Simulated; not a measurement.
The numbers below are computed, except where a source is named.
Removal energies from the radon ion Rn7+, [Xe] 4f14 5d10 6s1, by Delta-SCF beside the eigenvalue of the level emptied. Level of theory: scalar-relativistic Kohn-Sham, r2SCAN, spin-polarised, spherical densities, finite nucleus; meta-GGA in the generalised Kohn-Sham scheme; Fermi nuclear charge, rms radius of each element as measured or else 0.836 A^(1/3) + 0.57 fm (a radial shooting solver on a logarithmic mesh with Libxc functionals). Open shells are filled with parallel spins first.

| removed from | final configuration | Delta-SCF (eV) | -eigenvalue (eV) |
|---|---|---|---|
| 6s | [Xe] 4f14 5d10 | 104.75 | 98.994 |
| 5d | [Xe] 4f14 5d9 6s1 | 141.08 | 131.46 |
| 5p | [Kr] 4d10 4f14 5s2 5p5 5d10 6s1 | 227.03 | 216.20 |
| 5s | [Kr] 4d10 4f14 5s1 5p6 5d10 6s1 | 302.45 | 290.89 |

Cost: 5 timed runs behind this needed 0.3 to 0.34 s of wall time each (median 0.33 s), on one thread (processor not recorded).
